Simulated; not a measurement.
`N=CC(F)[SiH3]` → `[CH]F` + `N=C[SiH3]` at 500 K and 1 bar (formal loss of a carbene).

Gas-phase electronic energies from the program, PBE0-D4/def2-TZVP geometries. CBS: MP2 limit from def2 TZ/QZ plus the TZ coupled-cluster correction, frozen cores. This one scheme is used for every species. One conformer a species, not always the lowest.

```json
{"species": "`N=CC(F)[SiH3]`", "CCSD(T)/CBS energy (Eh)": "-523.24068", "H − E (kJ/mol)": "245.6", "S (J/(mol·K))": "402.9"}
{"species": "`[CH]F`", "CCSD(T)/CBS energy (Eh)": "-138.29972", "H − E (kJ/mol)": "50.0", "S (J/(mol·K))": "241.9"}
{"species": "`N=C[SiH3]`", "CCSD(T)/CBS energy (Eh)": "-384.79808", "H − E (kJ/mol)": "178.1", "S (J/(mol·K))": "332.3"}
```

H − E and S are ideal-gas, rigid-rotor, harmonic terms from PBE0-D4/def2-TZVP, for one conformer and one mirror image of each species. 1 Eh = 2625.50 kJ/mol, R = 8.31446 J/(mol·K).

Problem. By hand: ΔE, ΔH, ΔS and ΔG.

Solution. ΔE = (-138.29972) + (-384.79808) − (-523.24068) = 0.14288 Eh = 375.1 kJ/mol. Δ(H − E) = 50.0 + 178.1 − 245.6 = -17.5, so ΔH = 357.6 kJ/mol. ΔS = 241.9 + 332.3 − 402.9 = 171.3 J/(mol·K). ΔG = 357.6 − 500 × (171.3)/1000 = 272.0 kJ/mol.

Problem. By hand: the equilibrium constant, and the temperature at which ΔG would vanish if ΔH and ΔS stayed fixed.

Solution. log₁₀ K = −ΔG/(RT ln 10) = -28.4. ΔG = 0 at ΔH/ΔS = 2088 K.

The number of gas molecules changes by +1, which sets the sign of ΔS. A doubt of 5 kJ/mol in ΔE shifts log₁₀ K by 0.5 here. Other conformers and mirror images would add mixing entropy, several J/(mol·K) or more a flexible species. These are equilibria of isolated gas molecules and say nothing of rates. Largest T1 diagnostic: 0.018 (customary marks: 0.02 for closed shells, 0.045 for open ones).

Wall-clock times of runs on species here (3 to 11 atoms): PBE0-D4/def2-TZVP relaxation (3 runs), 6 to 32 s each; PBE0-D4/def2-TZVP vibrational analysis (3 runs), 5.5 s to 2.4 min each. They ran on 2 to 4 threads of Arm Neoverse V2 (where recorded). Some hosts were shared with other jobs. The program was a development build.
